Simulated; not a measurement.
The gradient vanishes at this geometry of Se2Cl2 (point group C2).

```xyz
4

Se    -0.7609    -0.4685    -1.0130
Se    -0.7609     0.4685     1.0130
Cl     0.7609     0.5935    -2.1686
Cl     0.7609    -0.5935     2.1686
```
Charge 0, spin multiplicity 1.

### Question
Minimum or saddle, according to PBE0-D3(BJ)/def2-TZVP, restricted?

### Answer
Minimum. Vibrational wavenumbers (cm⁻¹): 76, 130, 149, 312, 380, 391. The finite-difference Hessian keeps the D3 coordination weights fixed.
